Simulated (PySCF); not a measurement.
Saddle point of CH7ClOSi, closed shell (CH₆OSi ([CH3][O][SiH3]) + HCl → SiH₃Cl ([SiH3][Cl]) + CH₄O ([CH3][OH]); bonds formed: Si1–Cl8, O2–H7; bonds broken: Si1–O2, H7–Cl8), PBE0-D4/def2-TZVP structure:

```xyz
11
angstrom
Si -0.9564 0.2533 0.9436
O 0.6326 0.1282 0.0210
C 0.8973 -0.8054 -1.0347
H -0.8957 0.5255 2.3923
H -2.1611 0.6195 0.1700
H -1.0091 -1.2553 0.9032
H 0.8120 1.1032 -0.1556
Cl -0.2027 2.5464 0.5998
H 1.9758 -0.8771 -1.1626
H 0.4894 -1.7630 -0.7203
H 0.4179 -0.4755 -1.9567
```

Energies are electronic, without zero-point energy. Barriers and step energies count from the start structure reached by relaxing down the imaginary mode; all methods use the PBE0-D4 structures, on which another method's saddle can fall below an end. PySCF 2.14 with density fitting (its default auxiliary sets; JK sets also for MP2 and CCSD(T)); basis: def2-TZVPP, with def2-QZVPP for the basis limit; cores frozen in the correlated methods. B3LYP uses VWN-RPA correlation. Extrapolation: Hartree–Fock as exp(−7.88 √X), correlation as X^−2.97.

| method | barrier (kJ/mol) | step energy (kJ/mol) |
| --- | --- | --- |
| SPW92 | 44.6 | 9.6 |
| PBE-D4 | 64.5 | -0.5 |
| r2SCAN-D4 | ? | 2.0 |
| PBE0-D4 | 68.9 | -1.3 |
| B3LYP-D4 | 82.7 | 6.9 |
| BHLYP-D4 | ? | 5.9 |
| wB97M-V | 73.2 | -0.7 |
| HF | 112.3 | 3.3 |
| MP2 | ? | 7.0 |
| CCSD | 91.2 | 6.0 |
| CCSD(T) | 86.3 | 6.4 |

(1) Fill in the withheld barriers. (Judge from chemistry; the value comes from the calculation.)

No T1 diagnostic of these runs exceeds 0.011.

Answers

(1) Computed: MP2 82.4; BHLYP-D4 87.2; r2SCAN-D4 70.5 kJ/mol. Each is the energy of the saddle less that of the start structure, by the same method.

For comparison, the barrier by CCSD(T) at an estimated basis limit (MP2 extrapolated from triple and quadruple zeta, plus CCSD(T) − MP2 in triple zeta) is 77.5 kJ/mol.

Hydrogen chloride, the by-product of chloride precursors, can attack films and sites by steps of this kind.

Labels in which every atom is bracketed show which atoms are joined, not bond orders.

For scale, one of the runs: CCSD(T)/def2-TZVPP, 244 basis functions, launched by `OMP_NUM_THREADS=4 python run.py`. The run took 21 min on 4 CPU threads of an Arm Neoverse V1 (shared host), with 4.9 GiB of host memory at its peak.
